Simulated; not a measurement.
Results of a calculation; reference values are marked as such.
Species: Fe III. Configuration: [Ar] 3d6.

Code: a radial shooting solver on a logarithmic mesh with Libxc functionals. Model: scalar-relativistic Kohn-Sham, LDA (Slater exchange, Perdew-Wang correlation), spin-polarised, spherical densities, point nucleus; open shells are filled with parallel spins first.

Energy parts (Ry):
| part | energy |
|---|---|
| total | -2538.78028 |
| kinetic | 2568.03701 |
| electron-nucleus | -6043.79630 |
| Hartree | 1042.97704 |
| exchange-correlation | -105.99803 |

Orbitals (lengths in bohr, moments of r in powers of bohr; r(max) is where P^2 peaks):
orbital,occ.,eigenvalue (Ry),r(max),<r^4>
1s up,1,-514.5942,0.03833,0.00005464
1s down,1,-514.5934,0.03833,0.00005464
2s up,1,-61.48119,0.2229,0.01251
2s down,1,-61.33242,0.2227,0.01243
2p up,3,-52.65544,0.1798,0.009544
2p down,3,-52.54064,0.1797,0.009460
3s up,1,-8.34741,0.7013,0.9430
3s down,1,-8.03833,0.7022,0.9630
3p up,3,-5.87746,0.7129,1.319
3p down,3,-5.57610,0.7144,1.370
3d up,5,-2.01451,0.7049,5.189
3d down,1,-1.74054,0.7143,6.742
4s up,0,-1.53234,2.132,69.71
4s down,0,-1.43353,2.195,80.97
4p up,0,-1.07688,2.500,143.0
4p down,0,-1.00773,2.608,171.7
4d up,0,-0.52334,3.909,902.7
4d down,0,-0.49827,4.165,1108
4f up,0,-0.27143,6.748,7256
4f down,0,-0.26914,6.882,7674

The highest occupied level is 3d down at -23.681 eV. Spin moment in Bohr magnetons: 4. Summed over all electrons, <r^2> = 16.28 bohr^2, which gives a Langevin (diamagnetic) susceptibility term of -12.9 x 10^-6 cm^3/mol. The density falls to 0.001 e/bohr^3 at r = 3.03 bohr. For comparison, the ionisation energy in NIST's Atomic Spectra Database is 30.65 eV (measured). In exact Kohn-Sham theory the highest level is minus the ionisation energy, but local and semilocal functionals leave it too shallow, through self-interaction and a potential that decays too fast; potentials with the right tail come closer.

The run behind this took 0.18 s of wall time on one thread (processor not recorded).
